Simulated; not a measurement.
The numbers below are computed, except where a source is named.
At44+, 41 electrons, occupied as [Kr] 4d5.

Level of theory: scalar-relativistic Kohn-Sham, PBE, spin-unpolarised, spherical densities, point nucleus (a radial shooting solver on a logarithmic mesh with Libxc functionals).

Energy parts (eV):
total: -587551.75
kinetic: 676652.57
electron-nucleus: -1383301.17
Hartree: 127976.28
exchange-correlation: -8879.44

Orbitals (lengths in bohr, moments of r in powers of bohr; r(max) is where P^2 peaks; r(90%) holds 90 % of the orbital's charge):
| orbital | occ. | eigenvalue (eV) | r(90%) | r(max) | <r> |
|---|---|---|---|---|---|
| 1s | 2 | -98023.02 | 0.0281 | 0.009291 | 0.01528 |
| 2s | 2 | -19473.60 | 0.100 | 0.05429 | 0.06426 |
| 2p | 6 | -16867.98 | 0.0960 | 0.04555 | 0.05881 |
| 3s | 2 | -6273.418 | 0.241 | 0.1526 | 0.1644 |
| 3p | 6 | -5530.998 | 0.248 | 0.1533 | 0.1665 |
| 3d | 10 | -4825.775 | 0.232 | 0.1248 | 0.1506 |
| 4s | 2 | -2804.135 | 0.474 | 0.3277 | 0.3348 |
| 4p | 6 | -2534.201 | 0.498 | 0.3415 | 0.3487 |
| 4d | 5 | -2256.248 | 0.506 | 0.3363 | 0.3476 |

The highest occupied level is 4d at -2256.2 eV. The density falls to 0.001 e/bohr^3 at r = 0.95 bohr.

Time and hardware: the run behind this took 0.12 s of wall time on one thread (processor not recorded).
